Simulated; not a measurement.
Reactions of CH6AlClSi, SMILES `[SiH3][CH2][AlH][Cl]`.

Isolated molecules relaxed with PBE0-D4/def2-TZVP; ΔE leaves out vibrations. CCSD(T)/CBS adds triple-zeta CCSD(T) − MP2 to the extrapolated MP2 energy (def2 sets, frozen cores). This one scheme is used for every species, atoms too. Functionals use def2-TZVPP. B3LYP here is the variant with VWN-RPA as its local correlation; programs differ in this. Open shells (•) are unrestricted, without spin–orbit coupling. Spin–orbit coupling would lower the free atoms: a little for Al, C, Cl, Si. Elements past krypton have def2 core potentials. Bonds to Te are less sure, by a few kJ/mol each and by 10 to 20 or more in all where they break to atoms, as the def2 sets lack core-valence functions. One conformer a species, not always the lowest.

| reaction | PBE0-D4 (kJ/mol) | MP2/CBS(def2) (kJ/mol) | PBE-D4 (kJ/mol) | B3LYP-D4 (kJ/mol) | CCSD(T)/CBS(def2) (kJ/mol) |
| --- | --- | --- | --- | --- | --- |
| `[SiH3][CH2][AlH][Cl]` + `B[SiH](O)[SiH3]` → `B[SiH]([SiH3])O[SiH3]` + `[CH3][AlH][Cl]` | -86 | -95 | -81 | -100 | -95 |
| `[SiH3][CH2][AlH][Cl]` + `C=CBC=C` → `C=[CH][AlH][Cl]` + `C=CBC[SiH3]` | 17 | 16 | 17 | 16 | 15 |
| `[SiH3][CH2][AlH][Cl]` → `[SiH3][AlH][Cl]` + `[CH2]` (triplet) | 475 | 510 | 480 | 476 | 487 |
| `[SiH3][CH2][AlH][Cl]` → Al• + C• + Cl• + 6 H• + Si• | 3182 | 3230 | 3188 | 3191 | 3214 |
| `[SiH3][CH2][AlH][Cl]` + `N=C[SiH2][SiH2]N` → `N=[CH][AlH][CH2][SiH3]` + `N[SiH2][SiH2]Cl` | 87 | 87 | 84 | 87 | 87 |
| `[SiH3][CH2][AlH][Cl]` + H₂ → `[AlH2][CH2][SiH3]` + HCl | 153 | 166 | 153 | 155 | 157 |
| `[SiH3][CH2][AlH][Cl]` + H₂Te → `[SiH3][CH2][AlH][TeH]` + HCl | 39 | 37 | 38 | 48 | 41 |
| `[SiH3][CH2][AlH][Cl]` + CH₃OH → `C[O][AlH][Cl]` + `C[SiH3]` | -119 | -127 | -119 | -132 | -125 |
| `[SiH3][CH2][AlH][Cl]` + H₂ → `[CH3][AlH][Cl]` + SiH₄ | -12 | -3 | -10 | -15 | -10 |
| `[SiH3][CH2][AlH][Cl]` + `CO[SiH](Cl)Cl` → `C[O][AlH][Cl]` + `[SiH3]C[SiH](Cl)Cl` | -26 | -28 | -27 | -28 | -26 |

Largest T1 diagnostic: 0.018, for Al•.

Wall times of runs on species here (2 to 14 atoms): PBE-D4/def2-TZVPP single point (23 runs), 0.1 to 7 s each; PBE0-D4/def2-TZVPP single point (23 runs), 0.05 to 8.5 s each; B3LYP-D4/def2-TZVPP single point (23 runs), 0.1 to 12 s each; PBE0-D4/def2-TZVP relaxation (23 runs), 0.15 s to 1.9 min each; CCSD(T)/def2-TZVPP single point (23 runs), 0.1 s to 11 min each; PBE0-D4/def2-TZVP vibrational analysis (17 runs), 0.15 s to 5.2 min each. They ran on 2 to 4 threads of various AMD EPYC, Arm Neoverse and Intel Xeon processors (where recorded). Some hosts were shared with other jobs. The program was a development build.
